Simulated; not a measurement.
All-electron atom: Th in [Rn] 6d3 7s1 (not the ground configuration). Calculated with a radial shooting solver on a logarithmic mesh with Libxc functionals: scalar-relativistic Kohn-Sham, BLYP, spin-polarised, spherical densities, finite nucleus; open shells are filled with parallel spins first (spin-orbit coupling, left out, can overturn this in heavy ions); Fermi nuclear charge, rms radius 5.7848 fm.

Unscreened Slater integrals over Kohn-Sham orbitals (cm^-1). They are taken over the spin-up orbitals.

| integral | value |
|---|---|
| F0(6d,6d) | 61483 |
| F2(6d,6d) | 31588 |
| F4(6d,6d) | 20683 |
| F0(6d,7s) | 53068 |
| G2(6d,7s) | 21080 |
| F0(6d,6p) | 74463 |
| F2(6d,6p) | 32810 |
| G1(6d,6p) | 33753 |
| G3(6d,6p) | 21059 |
| F0(6d,6s) | 77217 |
| G2(6d,6s) | 15617 |
| F0(7s,7s) | 48402 |
| F0(7s,6p) | 59507 |
| G1(7s,6p) | 5733.8 |
| F0(7s,6s) | 60837 |
| G0(7s,6s) | 2398.2 |
| F0(6p,6p) | 104220 |
| F2(6p,6p) | 56855 |
| F0(6p,6s) | 113830 |
| G1(6p,6s) | 71052 |
| F0(6s,6s) | 128030 |

Derived for the open shells (J is the average intra-shell exchange parameter used in DFT+U). 6d: Racah B = F2/49 - 5 F4/441 = 410.2 cm^-1, C = 35 F4/441 = 1642 cm^-1, C/B = 4.00, F4/F2 = 0.655, J = (F2 + F4)/14 = 3734 cm^-1.

Timing: the run behind this needed 0.21 s of wall time on one thread (processor not recorded).
